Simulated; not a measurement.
All-electron atom: No I in [Rn] 5f14 7s2.

All-electron calculation, scalar-relativistic Kohn-Sham, PBE, spin-polarised, spherical densities, point nucleus. Program: a radial shooting solver on a logarithmic mesh with Libxc functionals.

Energy parts (eV):
part                       energy
total                  -995732.47
kinetic                1239389.83
electron-nucleus      -2584543.60
Hartree                 364993.11
exchange-correlation    -15571.81

Orbitals (lengths in bohr, moments of r in powers of bohr; r(90%) holds 90 % of the orbital's charge):
| orbital | occ. | eigenvalue (eV) | <r^4> | r(90%) | <r> | <1/r> |
|---|---|---|---|---|---|---|
| 1s | 2 | -150475.3 | 1.093e-07 | 0.0217 | 0.01157 | 151.4 |
| 2s | 2 | -29314.84 | 0.00001417 | 0.0763 | 0.04856 | 35.68 |
| 2p | 6 | -23253.20 | 0.00001473 | 0.0770 | 0.04692 | 27.63 |
| 3s | 2 | -7631.821 | 0.0004997 | 0.185 | 0.1258 | 12.96 |
| 3p | 6 | -5990.263 | 0.0006589 | 0.199 | 0.1329 | 10.75 |
| 3d | 10 | -4806.771 | 0.0005179 | 0.188 | 0.1216 | 9.832 |
| 4s | 2 | -2053.039 | 0.009610 | 0.385 | 0.2698 | 5.674 |
| 4p | 6 | -1520.321 | 0.01431 | 0.426 | 0.2959 | 4.814 |
| 4d | 10 | -1069.220 | 0.01751 | 0.450 | 0.3057 | 4.337 |
| 4f | 14 | -618.9199 | 0.01738 | 0.451 | 0.2945 | 3.996 |
| 5s | 2 | -473.8361 | 0.1533 | 0.767 | 0.5447 | 2.636 |
| 5p | 6 | -302.3352 | 0.2665 | 0.882 | 0.6213 | 2.217 |
| 5d | 10 | -146.5047 | 0.5097 | 1.04 | 0.7161 | 1.864 |
| 5f | 14 | -5.7788 | 5.095 | 1.71 | 1.059 | 1.279 |
| 6s | 2 | -64.0069 | 3.819 | 1.72 | 1.203 | 1.107 |
| 6p | 6 | -25.6031 | 12.08 | 2.29 | 1.566 | 0.8258 |
| 7s | 2 | -4.1279 | 431.0 | 5.63 | 3.762 | 0.3316 |

The highest occupied level is 7s at -4.128 eV. The density falls to 0.001 e/bohr^3 at r = 4.95 bohr.

Timing: the run behind this took 0.56 s (wall time) on one thread (processor not recorded).
